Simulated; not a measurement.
An input meant for C2H9BO⁺, that is B(OMe2)H3 with one electron fewer (charge 1, doublet).

```yaml
crystal:
  periodic: [false, false, false]
  atoms:
    - {symbol: B, position_ang: [0.361080, -0.630707, -2.825025]}
    - {symbol: O, position_ang: [0.378780, -0.640338, 0.297005]}
    - {symbol: C, position_ang: [-2.089924, -0.910644, 1.397081]}
    - {symbol: C, position_ang: [1.815376, 1.394258, 1.380698]}
    - {symbol: H, position_ang: [-2.948306, -2.593751, 0.515713]}
    - {symbol: H, position_ang: [-3.261659, 0.780884, 0.979523]}
    - {symbol: H, position_ang: [-1.889398, -1.178195, 3.464622]}
    - {symbol: H, position_ang: [0.895552, 3.235657, 0.966302]}
    - {symbol: H, position_ang: [1.970060, 1.094339, 3.447741]}
    - {symbol: H, position_ang: [3.696427, 1.332095, 0.483858]}
    - {symbol: H, position_ang: [2.614353, -0.615722, -3.367688]}
    - {symbol: H, position_ang: [-0.784164, 1.321990, -3.384881]}
    - {symbol: H, position_ang: [-0.758178, -2.589867, -3.354931]}
basis:
  gaussian: {orbitals: aug-cc-pVDZ}
total_charge: 1
magnetization: {spin_polarized: true, initial_magnetization: 1}
hamiltonian: {xc: {name: B97M-V}}
scf: {omitted_lower_state_checks: [starts]}
output: {forces: true}
```

```sh
$ dft run in.yaml --threads 4 --pin off --events-out ev --progress --plain --max-ram 3916MiB
```

It prints (some lines left out):

```
Functional definition: B97M-V
1430 factors; their error is unknown
mean field evaluation 1: about -4786.6335 eV, gradient 1.1e2 eV
mean field evaluation 2: about -3325.5015 eV, gradient 2.2e2 eV
mean field evaluation 4: about -4542.9744 eV, gradient 1.6e2 eV
mean field evaluation 8: about -4886.4487 eV, gradient 1.5e1 eV
mean field evaluation 16: about -4894.4479 eV, gradient 2.4e-1 eV
mean field evaluation 32: about -4894.4515 eV, gradient 8.9e-6 eV
mean field -4894.45150287 eV, -179.8677751520 hartree, gradient 8.9e-6 eV, S^2 3.263285; 0 other end points of the search recorded, 0 dependent functions left out
reference -4894.45171294 eV, -179.8677828721 hartree; 17, 16 occupied and 156, 157 virtual orbitals, 1430 factors
Total energy: -4894.45171294 eV, -179.8677828721 hartree
Atom 0 at     0.361080    -0.630707    -2.825025 Å, force    -0.384664     0.657251     0.003277 eV/Å
Atom 1 at     0.378780    -0.640338     0.297005 Å, force    -0.302830     0.513026     0.012541 eV/Å
Atom 2 at    -2.089924    -0.910644     1.397081 Å, force    -1.743326    -0.369336     0.814111 eV/Å
Atom 3 at     1.815376     1.394258     1.380698 Å, force     1.170797     1.351004     0.800592 eV/Å
Atom 4 at    -2.948306    -2.593751     0.515713 Å, force     1.114833     2.091700     1.102518 eV/Å
Atom 5 at    -3.261659     0.780884     0.979523 Å, force     1.502475    -2.043197     0.493399 eV/Å
Atom 6 at    -1.889398    -1.178195     3.464622 Å, force    -0.210475     0.351521    -2.713449 eV/Å
Atom 7 at     0.895552     3.235657     0.966302 Å, force     1.069233    -2.301022     0.490186 eV/Å
Atom 8 at     1.970060     1.094339     3.447741 Å, force    -0.228721     0.347593    -2.712010 eV/Å
Atom 9 at     3.696427     1.332095     0.483858 Å, force    -2.360628     0.035344     1.121962 eV/Å
Atom 10 at     2.614353    -0.615722    -3.367688 Å, force    -0.637816    -0.121432     0.154070 eV/Å
Atom 11 at    -0.784164     1.321990    -3.384881 Å, force     0.592119    -1.009606     0.282802 eV/Å
Atom 12 at    -0.758178    -2.589867    -3.354931 Å, force     0.419004     0.497154     0.150000 eV/Å
Dipole moment:     0.082048    -0.149909    -1.499898 e Å
Checks for a lower state left out: starts
```

In this input the coordinates are in bohr but typed as ångström. The calculation finished and met its thresholds. The result belongs to that input, not to the species as meant.

The charge 1 doublet is spin-contaminated (final ⟨S²⟩ up to 3.26, 0.75 for a pure state).

The run behind this (13 atoms in its input) took 45 s of wall time on 4 threads of Arm Neoverse V2. The host was shared, so the time is rough. The program was a development build.
